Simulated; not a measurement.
`[AlH2][S][AlH2]` + `OC=S` → `[AlH2][O]C=S` + `[AlH2][SH]` at 400 K and 1 bar (ligand exchange at the Al–S bond).

Calculated with an electronic-structure code (gas phase, PBE0-D4/def2-TZVP geometries, no zero-point term in ΔE). CCSD(T)/CBS adds triple-zeta CCSD(T) − MP2 to the extrapolated MP2 energy (def2 sets, frozen cores). This one scheme is used for every species. Each species was taken in one conformer, which may not be the lowest.

```tsv
species	CCSD(T)/CBS energy (Eh)	H − E (kJ/mol)	S (J/(mol·K))
`[AlH2][S][AlH2]`	-884.26538	106.2	352.6
`OC=S`	-512.17609	99.5	276.2
`[AlH2][O]C=S`	-754.82851	117.7	350.3
`[AlH2][SH]`	-641.61836	79.4	287.5
```

H − E and S are ideal-gas, rigid-rotor, harmonic terms from PBE0-D4/def2-TZVP, for one conformer and one mirror image of each species. 1 Eh = 2625.50 kJ/mol, R = 8.31446 J/(mol·K).

Task: By hand: ΔE, ΔH, ΔS and ΔG.

Result: ΔE = (-754.82851) + (-641.61836) − (-884.26538) − (-512.17609) = -0.00540 Eh = -14.2 kJ/mol. Δ(H − E) = 117.7 + 79.4 − 106.2 − 99.5 = -8.6, so ΔH = -22.8 kJ/mol. ΔS = 350.3 + 287.5 − 352.6 − 276.2 = 9.0 J/(mol·K). ΔG = -22.8 − 400 × (9.0)/1000 = -26.4 kJ/mol.

Task: By hand: the equilibrium constant, and the temperature at which ΔG would vanish if ΔH and ΔS stayed fixed.

Result: log₁₀ K = −ΔG/(RT ln 10) = 3.4. ΔH and −TΔS have one sign here, so there is no such temperature.

The number of gas molecules stays the same, so ΔS is small and ΔH decides. A doubt of 5 kJ/mol in ΔE shifts log₁₀ K by 0.7 here. Other conformers and mirror images would add mixing entropy, several J/(mol·K) or more a flexible species. These are equilibria of isolated gas molecules and say nothing of rates. Largest T1 diagnostic: 0.018 (customary marks: 0.02 for closed shells, 0.045 for open ones).

ΔS is within the doubt of such terms, so its sign, and with it that verdict, could turn.

Wall-clock times of runs on species here (5 to 7 atoms): PBE0-D4/def2-TZVP relaxation (4 runs), 9 to 21 s each; PBE0-D4/def2-TZVP vibrational analysis (4 runs), 22 to 63 s each. They ran on 2 threads of various AMD EPYC, Arm Neoverse and Intel Xeon processors (where recorded). Some hosts were shared, and the program was a development build.
